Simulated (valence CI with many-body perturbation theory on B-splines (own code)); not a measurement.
E1 transitions of Mc83+

Calculated by configuration interaction combined with many-body perturbation theory (CI+MBPT): four valence electrons over a frozen Dirac-Fock core [Ar] 3d10, a basis of 11 s, 11 p, 10 d, 8 f, 5 g, 2 h functions for each j, with the one-electron correlation potential Σ1, the two-electron term Σ2, the three-electron term Σ3, Breit, model QED; selected CI, second order for the rest, scaled by the run's own slope (own B-spline code, finite nucleus).

The last digits are not significant, and no measured levels were compared; by estimate large intervals hold to a few tenths of a per cent, small ones and those within an open d or f shell to about a per cent. Among the levels kept, up to 480 cm⁻¹ of a level comes from second order outside the variational space, and about a tenth of that is noise between levels of different J, which matters for small intervals. The list stops below the first excitations out of the core. The start configuration was taken from a lighter ion of the sequence.

Lines 201 to 250 of 600 in falling wavelength, among levels below 27156 × 10³ cm⁻¹, chosen from the strongest by gf and those to the six lowest levels. Wavelengths and rates use the calculated energies. Electric multipoles are in the length gauge, E1 and E2 with the static RPA response of the core. Weak lines are less certain than strong ones. Lines between different terms over intervals too small for the method are left out, as are lines whose strength nearly cancels. The highest levels of a list are the least certain.

Levels are named by their leading jj configuration (3d3/2^4 stands for four electrons in 3d with j = 3/2), which in mixed levels can hold well under half, so a name can repeat and another be missing. Letters in brackets count levels of one name in rising energy.

```
λ vac (Å)                           Upper                           Lower   A (s⁻¹)  S (a.u.)
    25.02  (4s 4p1/2 4p3/2 4d5/2) J=2 [b]      (4s 4p1/2 4p3/2^2) J=1 [a]  2.71e+11  1.05e-02
    24.87  (4s 4p1/2 4d3/2 4d5/2) J=2 [d]  (4s 4p1/2 4p3/2 4d3/2) J=2 [d]  6.71e+11  2.55e-02
    24.83  (4s 4p1/2 4d3/2 4d5/2) J=3 [b]  (4s 4p1/2 4p3/2 4d3/2) J=3 [b]  2.46e+11  1.30e-02
    24.80  (4s 4p1/2 4d3/2 4d5/2) J=2 [b]  (4s 4p1/2 4p3/2 4d3/2) J=1 [c]  1.11e+11  4.19e-03
    24.76          (4s^2 4p3/2 4f5/2) J=3          (4s^2 4p3/2 4d3/2) J=3  7.22e+11  3.79e-02
    24.74  (4s 4p1/2 4p3/2 4f5/2) J=3 [b]  (4s 4p1/2 4p3/2 4d3/2) J=3 [c]  1.20e+11  6.26e-03
    24.67  (4s 4p1/2 4p3/2 4d5/2) J=1 [b]      (4s 4p1/2 4p3/2^2) J=1 [b]  5.08e+11  1.13e-02
    24.65              (4s^2 4d5/2^2) J=2          (4s^2 4p3/2 4d5/2) J=1  1.69e+12  6.24e-02
    24.62  (4s 4p1/2 4d3/2 4d5/2) J=1 [b]  (4s 4p1/2 4p3/2 4d3/2) J=1 [c]  3.26e+11  7.20e-03
    24.60  (4s 4p1/2 4d3/2 4d5/2) J=3 [b]  (4s 4p1/2 4p3/2 4d3/2) J=2 [b]  5.04e+11  2.59e-02
    24.59  (4s 4p1/2 4d3/2 4d5/2) J=2 [b]  (4s 4p1/2 4p3/2 4d3/2) J=1 [b]  2.33e+11  8.56e-03
    24.57      (4s 4p1/2 4d3/2 4d5/2) J=5      (4s 4p1/2 4p3/2 4d3/2) J=4  2.38e+11  1.92e-02
    24.55  (4s 4p1/2 4d3/2 4d5/2) J=1 [c]  (4s 4p1/2 4p3/2 4d3/2) J=0 [b]  1.84e+11  4.03e-03
    24.54              (4s^2 4d5/2^2) J=4          (4s^2 4p3/2 4d5/2) J=3  4.61e+12  3.03e-01
    24.51  (4s 4p1/2 4p3/2 4d5/2) J=1 [b]      (4s 4p1/2 4p3/2^2) J=2 [b]  4.02e+11  8.77e-03
    24.51  (4s 4p1/2 4p3/2 4d5/2) J=3 [a]          (4s 4p1/2 4p3/2^2) J=3  1.47e+11  7.50e-03
    24.51       (4p1/2^2 4p3/2 4d5/2) J=2           (4p1/2^2 4p3/2^2) J=2  1.50e+12  5.43e-02
    24.50  (4s 4p1/2 4d3/2 4d5/2) J=3 [a]  (4s 4p1/2 4p3/2 4d3/2) J=3 [a]  7.00e+11  3.56e-02
    24.48  (4s 4p1/2 4d3/2 4d5/2) J=2 [b]  (4s 4p1/2 4p3/2 4d3/2) J=3 [b]  1.96e+11  7.09e-03
    24.45      (4s 4p1/2 4d3/2 4d5/2) J=0  (4s 4p1/2 4p3/2 4d3/2) J=1 [c]  1.11e+12  7.99e-03
    24.43  (4s 4p1/2 4p3/2 4d5/2) J=1 [a]          (4s 4p1/2 4p3/2^2) J=0  9.34e+11  2.02e-02
    24.42          (4s 4p1/2^2 4d5/2) J=2          (4s 4p1/2^2 4p3/2) J=1  2.15e+12  7.75e-02
    24.41  (4s 4p1/2 4p3/2 4f5/2) J=3 [b]  (4s 4p1/2 4p3/2 4d3/2) J=3 [b]  4.80e+11  2.41e-02
    24.41  (4s 4p1/2 4d3/2 4d5/2) J=1 [b]  (4s 4p1/2 4p3/2 4d3/2) J=1 [b]  1.28e+12  2.77e-02
    24.39  (4s 4p1/2 4p3/2 4f5/2) J=2 [b]  (4s 4p1/2 4p3/2 4d3/2) J=2 [c]  7.63e+11  2.73e-02
    24.37  (4s 4p1/2 4d3/2 4d5/2) J=4 [a]  (4s 4p1/2 4p3/2 4d3/2) J=3 [a]  3.31e+11  2.13e-02
    24.34          (4s^2 4p1/2 4f5/2) J=2          (4s^2 4p1/2 4d3/2) J=1  1.42e+12  5.05e-02
    24.32          (4s^2 4p3/2 4d5/2) J=2              (4s^2 4p3/2^2) J=2  1.81e+12  6.43e-02
    24.31              (4s^2 4d5/2^2) J=2          (4s^2 4p3/2 4d5/2) J=3  6.74e+11  2.39e-02
    24.31  (4s 4p1/2 4d3/2 4d5/2) J=1 [c]  (4s 4p1/2 4p3/2 4d3/2) J=1 [d]  1.61e+12  3.43e-02
    24.26  (4s 4p1/2 4d3/2 4d5/2) J=2 [b]  (4s 4p1/2 4p3/2 4d3/2) J=2 [b]  1.47e+12  5.18e-02
    24.25      (4s 4p1/2 4d3/2 4d5/2) J=0  (4s 4p1/2 4p3/2 4d3/2) J=1 [b]  1.55e+12  1.09e-02
    24.24  (4s 4p1/2 4d3/2 4d5/2) J=3 [a]  (4s 4p1/2 4p3/2 4d3/2) J=2 [a]  4.59e+11  2.26e-02
    24.23  (4s 4p1/2 4d3/2 4d5/2) J=4 [b]      (4s 4p1/2 4p3/2 4d3/2) J=4  4.13e+11  2.61e-02
    24.20  (4s 4p1/2 4p3/2 4f5/2) J=1 [c]  (4s 4p1/2 4p3/2 4d3/2) J=0 [b]  1.84e+12  3.87e-02
    24.18  (4s 4p1/2 4p3/2 4f5/2) J=2 [d]  (4s 4p1/2 4p3/2 4d3/2) J=1 [d]  2.58e+12  8.99e-02
    24.17          (4s^2 4p1/2 4d5/2) J=2          (4s^2 4p1/2 4p3/2) J=2  3.36e+11  1.17e-02
    24.14          (4s^2 4p3/2 4f5/2) J=2          (4s^2 4p3/2 4d3/2) J=2  1.45e+12  5.03e-02
    24.14  (4s 4p1/2 4p3/2 4d5/2) J=3 [b]          (4s 4p1/2 4p3/2^2) J=3  1.74e+12  8.44e-02
    24.13  (4s 4p1/2 4p3/2 4d5/2) J=2 [a]      (4s 4p1/2 4p3/2^2) J=2 [a]  1.75e+12  6.08e-02
    24.11  (4s 4p1/2 4p3/2 4d5/2) J=1 [c]      (4s 4p1/2 4p3/2^2) J=1 [b]  6.69e+11  1.39e-02
    24.10       (4p1/2^2 4p3/2 4d5/2) J=1           (4p1/2^2 4p3/2^2) J=0  2.26e+12  4.70e-02
    24.10      (4s 4p1/2 4p3/2 4d5/2) J=0      (4s 4p1/2 4p3/2^2) J=1 [b]  2.57e+12  1.78e-02
    24.08  (4s 4p1/2 4d3/2 4d5/2) J=1 [b]  (4s 4p1/2 4p3/2 4d3/2) J=2 [b]  7.14e+11  1.48e-02
    24.04          (4s^2 4p1/2 4d5/2) J=3          (4s^2 4p1/2 4p3/2) J=2  2.48e+12  1.19e-01
    24.04  (4s 4p1/2 4d3/2 4d5/2) J=2 [a]  (4s 4p1/2 4p3/2 4d3/2) J=2 [a]  1.30e+12  4.44e-02
    24.03  (4s 4p1/2 4p3/2 4f5/2) J=1 [b]  (4s 4p1/2 4p3/2 4d3/2) J=1 [c]  1.09e+12  2.25e-02
    24.00  (4s 4p1/2 4p3/2 4d5/2) J=2 [c]      (4s 4p1/2 4p3/2^2) J=1 [b]  5.92e+11  2.02e-02
    23.99  (4s 4p1/2 4d3/2 4d5/2) J=3 [b]      (4s 4p1/2 4p3/2 4d3/2) J=4  1.33e+11  6.33e-03
    23.99  (4s 4p1/2 4d3/2 4d5/2) J=2 [a]  (4s 4p1/2 4p3/2 4d3/2) J=1 [a]  5.71e+11  1.95e-02
```

The run behind this took 2.2 min (wall time) on one thread of Arm Neoverse V2. The host was shared, so the time is rough.
